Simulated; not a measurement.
`[CH3][Zn][CH2]F` + `N=CO` → `[CH3][Zn][O]C=N` + `CF`  (ligand exchange at a Zn–C bond)

Calculated with an electronic-structure code (gas phase, PBE0-D4/def2-TZVP geometries, no zero-point term in ΔE). CBS: MP2 limit from def2 TZ/QZ plus the TZ coupled-cluster correction, frozen cores. This one scheme is used for every species. Functionals use def2-TZVPP. B3LYP here is the variant with VWN-RPA as its local correlation; programs differ in this. Scalar relativity is left out up to krypton. One conformer a species, not always the lowest.

```json
{"level": "PBE-D4", "ΔE (kcal/mol)": "-17.8", "difference from CCSD(T)/CBS": "3.3"}
{"level": "r2SCAN-D4", "ΔE (kcal/mol)": "-20.1", "difference from CCSD(T)/CBS": "1.0"}
{"level": "PBE0-D4", "ΔE (kcal/mol)": "-18.8", "difference from CCSD(T)/CBS": "2.3"}
{"level": "B3LYP-D4", "ΔE (kcal/mol)": "-20.2", "difference from CCSD(T)/CBS": "0.9"}
{"level": "ωB97X-V", "ΔE (kcal/mol)": "-19.8", "difference from CCSD(T)/CBS": "1.3"}
{"level": "ωB97M-V", "ΔE (kcal/mol)": "-18.6", "difference from CCSD(T)/CBS": "2.5"}
{"level": "B2PLYP", "ΔE (kcal/mol)": "-20.9", "difference from CCSD(T)/CBS": "0.2"}
{"level": "PBE", "ΔE (kcal/mol)": "-17.4", "difference from CCSD(T)/CBS": "3.7"}
{"level": "r2SCAN", "ΔE (kcal/mol)": "-20.0", "difference from CCSD(T)/CBS": "1.1"}
{"level": "PBE0", "ΔE (kcal/mol)": "-18.5", "difference from CCSD(T)/CBS": "2.6"}
{"level": "B3LYP", "ΔE (kcal/mol)": "-19.7", "difference from CCSD(T)/CBS": "1.4"}
{"level": "HF/def2-TZVPP", "ΔE (kcal/mol)": "-24.4", "difference from CCSD(T)/CBS": "-3.3"}
{"level": "MP2/def2-TZVPP", "ΔE (kcal/mol)": "-21.3", "difference from CCSD(T)/CBS": "-0.2"}
{"level": "SCS-MP2/def2-TZVPP", "ΔE (kcal/mol)": "-21.9", "difference from CCSD(T)/CBS": "-0.8"}
{"level": "CCSD/def2-TZVPP", "ΔE (kcal/mol)": "-21.3", "difference from CCSD(T)/CBS": "-0.2"}
{"level": "CCSD(T)/def2-TZVPP", "ΔE (kcal/mol)": "-21.1", "difference from CCSD(T)/CBS": "0.0"}
{"level": "HF/def2-QZVPP", "ΔE (kcal/mol)": "-25.1", "difference from CCSD(T)/CBS": "-4.0"}
{"level": "MP2/def2-QZVPP", "ΔE (kcal/mol)": "-21.5", "difference from CCSD(T)/CBS": "-0.4"}
{"level": "SCS-MP2/def2-QZVPP", "ΔE (kcal/mol)": "-22.1", "difference from CCSD(T)/CBS": "-1.0"}
{"level": "HF/CBS(def2)", "ΔE (kcal/mol)": "-25.2", "difference from CCSD(T)/CBS": "-4.1"}
{"level": "MP2/CBS(def2)", "ΔE (kcal/mol)": "-21.2", "difference from CCSD(T)/CBS": "-0.1"}
{"level": "CCSD/CBS(def2)", "ΔE (kcal/mol)": "-21.2", "difference from CCSD(T)/CBS": "-0.1"}
{"level": "CCSD(T)/CBS", "ΔE (kcal/mol)": "-21.1", "difference from CCSD(T)/CBS": "0"}
```

Largest T1 diagnostic among the species: 0.016.

From PBE to PBE0 (25 % exact exchange), in def2-TZVPP and without D4, ΔE moves by −1.0 kcal/mol. In def2-TZVPP, CCSD(T) changes the Hartree–Fock value by +3.3 kcal/mol (the triples alone add +0.1 kcal/mol) and MP2 changes it by +3.1 kcal/mol.

CCSD(T)/CBS has its own doubt, a few kJ/mol, so smaller differences from it don't rank the levels.

Wall times of runs on species here (5 to 10 atoms): PBE-D4/def2-TZVPP single point (4 runs), 0.7 to 3 s each on 2 to 4 threads; B3LYP-D4/def2-TZVPP single point (4 runs), 0.8 to 9 s each on 2 to 4 threads; B97M-V/def2-TZVPP single point (3 runs), 2.6 to 12 s each on 2 to 4 threads; CCSD(T)/def2-TZVPP single point (2 runs), 1.5 to 8 s each on 2 threads; PBE0-D4/def2-TZVP relaxation (4 runs), 4.2 to 42 s each on 2 to 4 threads; CCSD(T)/def2-QZVPP single point (2 runs), 16 s to 9.2 min each on 2 threads. They ran on Arm Neoverse V2 or Intel Xeon 6975P-C (where recorded). Some hosts were shared, so the times are rough. The program was a development build.
